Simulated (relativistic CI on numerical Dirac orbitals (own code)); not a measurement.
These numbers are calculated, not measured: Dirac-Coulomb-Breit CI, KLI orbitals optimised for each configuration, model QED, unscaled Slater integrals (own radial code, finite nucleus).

The strongest absorption lines from the ground level of an ion, among the configurations computed and to levels below about 5710 eV (vacuum wavelength in Å, gf): 2.2964 (3.6), 2.6984 (0.61), 2.6998 (0.55), 2.7036 (0.46), 6.1830 (1.7), 6.1953 (0.43), 16.198 (1.1), 16.359 (0.69).

Problem. Which ion is it?
A. Fm79+
B. Fm81+
C. Fm83+
D. Rn67+

Solution. B. Fm81+ has 19 electrons and the ground level 3s2 3p6 3d 2D_3/2; the strongest line goes to 3s2 3p6 4f 2F°_5/2. The pattern of lines fixes the number of electrons, and along that sequence the line energies rise steadily with the charge (about as its square where n changes within one kind of shell, about linearly where n is kept but much faster in heavy ions where fine structure, which grows about as Z⁴, sets the gap, and irregularly where shells cross), which fixes Z. Configurations outside the model, such as inner-shell arrays, can give stronger lines. At this charge energies of transitions that change n are usually good to better than 1 %, and those within a shell (Δn = 0) to a few per cent.

LS names give the leading component of a level, which can be under half, so a name can repeat, a term be missing and a line seem to break the LS rules.

The calculation behind this took 0.82 s of wall time on one thread of Arm Neoverse N1. The host was shared, so the time is rough.
